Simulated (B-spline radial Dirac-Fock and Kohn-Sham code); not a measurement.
**Photoemission from Rf at 1040 eV, detector at θ = 90°, φ = 0°**

System: the free rutherfordium atom, configuration [Rn] 5f14 6d2 7s2 (predicted ground configuration). The computed values come from an atomic code on a B-spline grid: Dirac-Hartree-Slater photoionisation with a Latter tail; cross sections with all multipoles, angular parameters from the dipole term and its interference with E2. Thresholds are orbital energies of the model. For linearly polarised light dσ/dΩ = σ/(4π) [1 + β P₂(cos θ) + (δ + γ cos²θ) sin θ cos φ], with θ from the polarisation vector and φ the angle between the beam and the projection of the electron momentum on the plane normal to the polarisation. The dipole factor is 1 + βP₂ and the non-dipole term is the rest of the bracket. Open shells are filled statistically over j.

```
subshell  threshold (eV)  σ (kb)     β      γ       δ  dipole factor  non-dipole term  dσ/dΩ (kb/sr)
   4f5/2           724.3    1210  0.37  -0.05  -0.006          0.817           -0.006           77.9
   4f7/2           700.3    1580  0.39  -0.05  -0.006          0.803           -0.006            100
      5s           534.8    17.8  0.65   0.51   0.016          0.675           +0.016          0.980
   5p1/2           447.8    11.7  0.10   0.27   0.065          0.952           +0.065          0.945
   5p3/2           318.3    70.9  0.60   0.28   0.050          0.702           +0.050           4.25
   5d3/2           190.0    71.0  0.34   0.23   0.058          0.831           +0.058           5.02
   5d5/2           170.9     114  0.88   0.29   0.031          0.559           +0.031           5.35
   5f5/2           25.85     119  0.83  -0.03   0.006          0.583           +0.006           5.57
   5f7/2           22.61     152  0.89  -0.04   0.008          0.557           +0.008           6.82
      6s           82.15    4.68  0.94   0.59   0.009          0.532           +0.009          0.201
   6p1/2           54.49    2.72  0.47   0.59   0.010          0.765           +0.010          0.168
   6p3/2           32.79    12.0  0.81   0.33   0.023          0.596           +0.023          0.589
   6d3/2            4.78   0.929  0.52   0.25   0.028          0.741           +0.028         0.0569
   6d5/2            3.72    1.21  1.02   0.26   0.013          0.488           +0.013         0.0483
      7s            7.35   0.452  0.98   0.60   0.008          0.512           +0.008         0.0187
```
